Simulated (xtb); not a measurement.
xtb input (GFN2-xTB):

```bash
xtb mol.xyz --gfn 2 --sp --chrg 0 --uhf 1
```
mol.xyz:
```
14

C     -1.60290724    -0.85383308    -0.39475235
C     -0.49790432     0.02053633     0.19955438
C     -0.51059676     1.43062084    -0.42244917
C      0.82548031    -0.64202517     0.04840273
O      1.85358337    -0.04552093     0.73675744
H     -2.57832842    -0.38040495    -0.27186482
H     -1.63475624    -1.83359224     0.08399967
H     -1.44220677    -1.00618714    -1.46556411
H     -0.68394777     0.13624891     1.27452571
H     -0.36855768     1.37354274    -1.50469282
H      0.28773657     2.04449637    -0.00550230
H     -1.46418607     1.92879510    -0.23152550
H      1.08620041    -1.15186339    -0.87602853
H      2.68494703    -0.47866128     0.51805944
```

Output:

```
-----------------------------------------------------------
     |                   =====================                   |
     |                           x T B                           |
     |                   =====================                   |
     |                         S. Grimme                         |
     |          Mulliken Center for Theoretical Chemistry        |
     |                    University of Bonn                     |
      -----------------------------------------------------------

   xtb is free software: you can redistribute it and/or modify it under
   the terms of the GNU Lesser General Public License as published by
   the Free Software Foundation, either version 3 of the License, or
   (at your option) any later version.

   xtb is distributed in the hope that it will be useful,
   but WITHOUT ANY WARRANTY; without even the implied warranty of
   MERCHANTABILITY or FITNESS FOR A PARTICULAR PURPOSE.  See the
   GNU Lesser General Public License for more details.

   Cite this work as:
   * C. Bannwarth, E. Caldeweyher, S. Ehlert, A. Hansen, P. Pracht,
     J. Seibert, S. Spicher, S. Grimme, WIREs Comput. Mol. Sci., 2020, 11,
     e01493. DOI: 10.1002/wcms.1493

   for GFN2-xTB:
   * C. Bannwarth, S. Ehlert and S. Grimme., J. Chem. Theory Comput., 2019,
     15, 1652-1671. DOI: 10.1021/acs.jctc.8b01176
   for GFN1-xTB:
   * S. Grimme, C. Bannwarth, P. Shushkov, J. Chem. Theory Comput., 2017,
     13, 1989-2009. DOI: 10.1021/acs.jctc.7b00118
   for GFN0-xTB:
   * P. Pracht, E. Caldeweyher, S. Ehlert, S. Grimme, ChemRxiv, 2019, preprint.
     DOI: 10.26434/chemrxiv.8326202.v1
   for GFN-FF:
   * S. Spicher and S. Grimme, Angew. Chem. Int. Ed., 2020, 59, 15665-15673.
     DOI: 10.1002/anie.202004239

   for ALPB and GBSA implicit solvation:
   * S. Ehlert, M. Stahn, S. Spicher, S. Grimme, J. Chem. Theory Comput.,
     2021, 17, 4250-4261. DOI: 10.1021/acs.jctc.1c00471

   for ddCOSMO and CPCM-X implicit solvation:
   * M. Stahn, S. Ehlert, S. Grimme, J. Phys. Chem. A,
     2023, XX, XXXX-XXXX. DOI: 10.1021/acs.jpca.3c04382

   for DFT-D4:
   * E. Caldeweyher, C. Bannwarth and S. Grimme, J. Chem. Phys., 2017,
     147, 034112. DOI: 10.1063/1.4993215
   * E. Caldeweyher, S. Ehlert, A. Hansen, H. Neugebauer, S. Spicher,
     C. Bannwarth and S. Grimme, J. Chem. Phys., 2019, 150, 154122.
     DOI: 10.1063/1.5090222
   * E. Caldeweyher, J.-M. Mewes, S. Ehlert and S. Grimme, Phys. Chem. Chem. Phys.
     2020, 22, 8499-8512. DOI: 10.1039/D0CP00502A

   for sTDA-xTB:
   * S. Grimme and C. Bannwarth, J. Chem. Phys., 2016, 145, 054103.
     DOI: 10.1063/1.4959605

   in the mass-spec context:
   * V. Asgeirsson, C. Bauer and S. Grimme, Chem. Sci., 2017, 8, 4879.
[...]
         :: total charge               0.000000000000 e     ::
         :::::::::::::::::::::::::::::::::::::::::::::::::::::

           -------------------------------------------------
          |                Property Printout                |
           -------------------------------------------------

    * Orbital Energies and Occupations

         #    Occupation            Energy/Eh            Energy/eV
      -------------------------------------------------------------
         1        2.0000           -0.6970320             -18.9672
       ...           ...                  ...                  ...
         4        2.0000           -0.5830553             -15.8657
         5        2.0000           -0.5636352             -15.3373
         6        2.0000           -0.5503939             -14.9770
         7        2.0000           -0.5184886             -14.1088
         8        2.0000           -0.5004227             -13.6172
         9        2.0000           -0.4904527             -13.3459
        10        2.0000           -0.4739118             -12.8958
        11        2.0000           -0.4638321             -12.6215
        12        2.0000           -0.4565041             -12.4221
        13        2.0000           -0.4358533             -11.8602
        14        2.0000           -0.4336802             -11.8010
        15        2.0000           -0.4206442             -11.4463
        16        1.0000           -0.2792729              -7.5994 (HOMO)
        17                          0.0620263               1.6878 (LUMO)
        18                          0.1048859               2.8541
        19                          0.1217878               3.3140
        20                          0.1358467               3.6966
        21                          0.1464534               3.9852
        22                          0.1718857               4.6772
        23                          0.1985411               5.4026
        24                          0.2064164               5.6169
        25                          0.2252298               6.1288
        26                          0.2437362               6.6324
        27                          0.2601698               7.0796
       ...                                ...                  ...
        29                          0.3514346               9.5630
      -------------------------------------------------------------
                  HL-Gap            0.3412992 Eh            9.2872 eV
             Fermi-level           -0.2292909 Eh           -6.2393 eV

     #   Z          covCN         q      C6AA      α(0)
     1   6 C        3.755    -0.109    22.648     6.786
     2   6 C        3.850    -0.008    20.687     6.469
     3   6 C        3.752    -0.101    22.497     6.764
     4   6 C        2.764     0.027    27.369     8.568
     5   8 O        1.658    -0.377    20.412     6.099
     6   1 H        0.924     0.038     2.470     2.458
     7   1 H        0.924     0.036     2.496     2.471
     8   1 H        0.924     0.034     2.526     2.485
     9   1 H        0.924     0.049     2.331     2.388
    10   1 H        0.924     0.032     2.558     2.501
    11   1 H        0.925     0.044     2.400     2.423
    12   1 H        0.924     0.035     2.521     2.483
    13   1 H        0.925     0.005     2.975     2.697
    14   1 H        0.805     0.295     0.736     1.348

 Mol. C6AA /au·bohr⁶  :       1391.092043
 Mol. C8AA /au·bohr⁸  :      29188.432951
 Mol. α(0) /au        :         55.938477

Wiberg/Mayer (AO) data.
largest (>0.10) Wiberg bond orders for each atom

 ---------------------------------------------------------------------------
     #   Z sym  total        # sym  WBO       # sym  WBO       # sym  WBO
 ---------------------------------------------------------------------------
     1   6 C    3.996 --     2 C    1.006     7 H    0.987     8 H    0.987
                             6 H    0.987
     2   6 C    3.995 --     4 C    1.043     1 C    1.006     3 C    0.968
                             9 H    0.955
     3   6 C    3.993 --    10 H    0.988    11 H    0.987    12 H    0.984
                             2 C    0.968
     4   6 C    3.293 --     5 O    1.198     2 C    1.043    13 H    0.972
     5   8 O    2.144 --     4 C    1.198    14 H    0.898
     6   1 H    0.998 --     1 C    0.987
     7   1 H    0.999 --     1 C    0.987
     8   1 H    0.999 --     1 C    0.987
     9   1 H    0.997 --     2 C    0.955
    10   1 H    0.999 --     3 C    0.988
    11   1 H    0.998 --     3 C    0.987
    12   1 H    0.999 --     3 C    0.984
    13   1 H    1.000 --     4 C    0.972
    14   1 H    0.913 --     5 O    0.898
 ---------------------------------------------------------------------------

Topologies differ in total number of bonds
Writing topology from bond orders to xtbtopo.mol

molecular dipole:
                 x           y           z       tot (Debye)
 q only:        0.114      -0.204      -0.180
   full:        0.283      -0.259      -0.371       1.358
molecular quadrupole (traceless):
                xx          xy          yy          xz          yz          zz
 q only:        3.113      -1.820      -0.861      -0.630      -0.304      -2.251
  q+dip:        4.130      -3.386      -1.899      -1.957      -0.022      -2.231
   full:        4.365      -3.079      -1.713      -1.602      -0.181      -2.652

           -------------------------------------------------
          | TOTAL ENERGY              -17.139209523898 Eh   |
Note: The following floating-point exceptions are signalling: IEEE_UNDERFLOW_FLAG IEEE_DENORMAL
normal termination of xtb
          | GRADIENT NORM               0.014126047470 Eh/α |
          | HOMO-LUMO GAP               9.287223771631 eV   |
           -------------------------------------------------

------------------------------------------------------------------------
------------------------------------------------------------------------
 total:
 SCF:
```
